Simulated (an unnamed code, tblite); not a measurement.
Cost and result up the ladder for HfCp(SMe)3 (C8H14HfS3) (26 atoms). The state is a singlet with charge 0. Geometry: r2SCAN-D4/def2-SVP.

```xyz
26

Hf   -0.566   -0.299   -0.172
C     0.933    1.410    0.947
C     1.292    1.381   -0.427
C     1.864    0.106   -0.704
C     1.850   -0.652    0.496
C     1.269    0.152    1.515
H     0.465    2.247    1.468
H     1.168    2.194   -1.141
H     2.236   -0.226   -1.675
H     2.217   -1.671    0.619
H     1.112   -0.150    2.552
S    -1.523    0.365   -2.321
C    -1.415    2.190   -2.468
H    -2.259    2.522   -3.089
H    -0.478    2.479   -2.965
H    -1.488    2.686   -1.489
S    -2.361    0.359    1.352
C    -1.789    0.402    3.091
H    -1.393   -0.574    3.402
H    -2.658    0.644    3.719
H    -1.024    1.178    3.238
S    -0.792   -2.730   -0.300
C     0.625   -3.387   -1.261
H     0.258   -4.237   -1.854
H     1.411   -3.746   -0.579
H     1.045   -2.641   -1.951
```

The unnamed code on 2 threads of AMD EPYC 7R13 on a shared host and a share (18 GiB) of an NVIDIA H100 80GB HBM3; xTB runs through tblite. Times are rough, summed over both states, and most runs start from the orbitals of an earlier one. PBE0-D4/def2-TZVP serves as the yardstick here, not as an exact answer. The other state is a doublet.

In the def2 sets Hf takes a core potential; there is no spin–orbit coupling. The xTB rows come from tblite. B3LYP takes the VWN-RPA correlation. Single mean-field runs in def2-TZVP are fitted with def2-universal-jkfit. HOMO above LUMO, or a gap near zero within one spin, warns that the state may not be the lowest or that an electron is smeared out.

Raw xTB energies of ions are shifted by several eV.

```json
{"level": "GFN2-xTB", "functions": "82", "wall time": "–", "vertical IE (eV)": "12.05", "difference from PBE0-D4/def2-TZVP (eV)": "3.97", "remarks": "–"}
{"level": "GFN1-xTB", "functions": "96", "wall time": "–", "vertical IE (eV)": "12.78", "difference from PBE0-D4/def2-TZVP (eV)": "4.70", "remarks": "–"}
{"level": "PBE-D4/def2-TZVP", "functions": "483", "wall time": "12 s", "vertical IE (eV)": "7.69", "difference from PBE0-D4/def2-TZVP (eV)": "-0.39", "remarks": "gap within one spin near zero (+1 doublet)"}
{"level": "B3LYP-D4/def2-TZVP", "functions": "483", "wall time": "14 s", "vertical IE (eV)": "8.04", "difference from PBE0-D4/def2-TZVP (eV)": "-0.04", "remarks": "–"}
{"level": "PBE0-D4/def2-TZVP (with forces)", "functions": "483", "wall time": "21 s", "vertical IE (eV)": "8.08", "difference from PBE0-D4/def2-TZVP (eV)": "0.00", "remarks": "–"}
```
